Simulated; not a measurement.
The same redistribution along the group Ti, Zr, Hf.

Gas-phase electronic energies from the program, PBE0-D4/def2-TZVP geometries. CCSD(T)/CBS adds triple-zeta CCSD(T) − MP2 to the extrapolated MP2 energy (def2 sets, frozen cores). Functionals use def2-TZVPP. def2 core potentials past Kr. For Hf, Ti, Zr outer-core shells are correlated without core-valence functions, which leaves a few kJ/mol of doubt a bond. Scalar relativity is left out up to krypton. One conformer a species, not always the lowest.

| reaction | CCSD(T)/CBS(def2) (kcal/mol) |
| --- | --- |
| `[SH][Ti]([SH])([SH])[SH]` + `C[Si](O)(O)[SiH3]` → `[OH][Ti]([SH])([SH])[SH]` + `C[Si](O)([SiH3])S` | ? |
| `[SH][Zr]([SH])([SH])[SH]` + `C[Si](O)(O)[SiH3]` → `[OH][Zr]([SH])([SH])[SH]` + `C[Si](O)([SiH3])S` | -2.1 |
| `[SH][Hf]([SH])([SH])[SH]` + `C[Si](O)(O)[SiH3]` → `[OH][Hf]([SH])([SH])[SH]` + `C[Si](O)([SiH3])S` | -3.9 |

Q: Fill in the missing values. (Best estimate.)

A: The calculation gave: `[SH][Ti]([SH])([SH])[SH]` + `C[Si](O)(O)[SiH3]` → `[OH][Ti]([SH])([SH])[SH]` + `C[Si](O)([SiH3])S`: -0.4 kcal/mol.

Largest T1 diagnostic: 0.029, for `[SH][Ti]([SH])([SH])[SH]`, so its coupled-cluster energy is less sure.

Wall-clock times of runs on species here: PBE0-D4/def2-TZVP vibrational analysis (5 runs), 71 s to 3.5 min each. They ran on 2 to 4 threads of various AMD EPYC and Arm Neoverse processors, plus one NVIDIA H100 GPU for 2 of the runs. Shared hosts and GPUs; development build.
